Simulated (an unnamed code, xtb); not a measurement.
System: SiCl$_{2}$, charge 0, multiplicity 3. This is an excited triplet: at this geometry the singlet lies 2.12 eV lower at RI-MP2/CBS(aug-cc-pV(T+d)Z,aug-cc-pV(Q+d)Z)+[CCSD(T)-MP2]/aug-cc-pV(T+d)Z. SMILES: Cl[Si]Cl

Atoms: Si1, Cl2, Cl3. Bonds: Si1-Cl2, Si1-Cl3.

Optimised bond lengths (Å) and angles (degrees) at several levels: GFN-FF with xtb; HF/def2-TZVP with the unnamed code; B3LYP-D3(BJ)/def2-TZVP with the unnamed code; PBE0/def2-TZVP with the unnamed code; MP2/def2-TZVP with the unnamed code.

| coordinate | GFN-FF | HF/def2-TZVP | B3LYP-D3(BJ)/def2-TZVP | PBE0/def2-TZVP | MP2/def2-TZVP |
|---|---|---|---|---|---|
| Si1-Cl2 | 2.058 | 2.045 | ? | 2.045 | 2.044 |
| Cl2-Si1-Cl3 | 93.8 | 116.7 | ? | 118.4 | 117.7 |

Problem. What belongs in the gaps?

Solution. 
- Si1-Cl2, B3LYP-D3(BJ)/def2-TZVP: 2.063
- Cl2-Si1-Cl3, B3LYP-D3(BJ)/def2-TZVP: 118.4
